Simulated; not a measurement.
P+, 14 electrons, occupied as [He] 2s2 2p5.5 3s2 3p2 4s0.5 (fractional occupations, a model configuration).

Calculated with a radial shooting solver on a logarithmic mesh with Libxc functionals: Dirac Kohn-Sham, revPBE, spin-unpolarised, spherical densities, point nucleus; open shells fill j = l - 1/2 first.

Energy parts (eV):
total: -9228.560
kinetic: 9264.182
electron-nucleus: -21749.165
Hartree: 3862.244
exchange-correlation: -605.821

Orbitals (lengths in bohr, moments of r in powers of bohr; r(90%) holds 90 % of the orbital's charge):
orbital,occ.,eigenvalue (eV),<1/r>,r(90%),small-component weight
1s1/2,2,-2114.849,14.66,0.185,2.84e-03
2s1/2,2,-198.1257,2.864,0.803,4.29e-04
2p1/2,2,-149.8277,2.766,0.789,4.08e-04
2p3/2,3.5,-148.8756,2.749,0.792,4.05e-04
3s1/2,2,-27.2852,0.7936,2.58,6.95e-05
3p1/2,2,-17.6090,0.6856,3.01,5.49e-05
3p3/2,0,-17.5298,0.6831,3.02,5.47e-05
4s1/2,0.5,-6.0902,0.2671,7.17,1.26e-05

The highest occupied level is 4s1/2 at -6.090 eV. The configuration is held as typed, so some empty levels lie below it. The density falls to 0.001 e/bohr^3 at r = 4.06 bohr.

Cost: the calculation behind this needed 0.11 s on one thread of Arm Neoverse N1. The host was shared with other jobs.
